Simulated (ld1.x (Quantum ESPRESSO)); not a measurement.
Building the PAW potential for lanthanum (LDA (PZ), scalar-relativistic).

ld1.x (Quantum ESPRESSO) 7.5 input, shortened:

```
&input
   title='La', zed=57., rel=1, dft='PZ', iswitch=3,
   config='[Xe] 4f0 5d1 6s2 6p0'
 /
 &inputp
   pseudotype=3, lpaw=.true., tm=.true., lloc=-2, rcloc=1.50,
   nlcc=.true., rcore=1.75,
   which_augfun='BESSEL', rmatch_augfun=1.65
 /
8
5S  1  0   2.00   0.00  2.15  2.75  0.0
6S  2  0   2.00   0.00  2.15  2.75  0.0
5P  2  1   6.00   0.00  2.45  2.65  0.0
6P  3  1   0.00   0.00  2.45  2.65  0.0
5D  3  2   1.00   0.00  2.10  2.80  0.0
5D  3  2   0.00   0.10  2.10  2.80  0.0
4F  4  3   0.00   0.00  1.70  1.95  0.0
4F  4  3   0.00   3.15  1.70  1.95  0.0
 &test
   configts(1)='4f0 5s2 5p6 5d1 6s2 6p0'
 /
```

All-electron outer shells of the reference configuration (LDA (PZ), scalar-relativistic, ld1.x):

```
shell  level (eV)  outermost node (bohr)  outermost maximum (bohr)
   4p     -199.60                   0.34                      0.63
   4d     -103.83                   0.32                      0.68
   5s      -39.06                   0.77                      1.41
   5p      -22.48                   0.83                      1.58
   4f       -4.58                      –                      0.75
   6s       -3.82                   1.86                      3.74
   5d       -3.21                   0.95                      2.24
   6p       -1.41                   2.20                      4.93
```

Does the generator finish with these settings?

No. ld1.x (Quantum ESPRESSO) 7.5 stopped with "new_paw_hamiltonian: negative rho": the spherical valence density built from the smooth waves and the augmentation charge turned negative at some radius.

Timing: the calculation behind this lasted 0.26 s of wall time on one thread (processor not recorded).
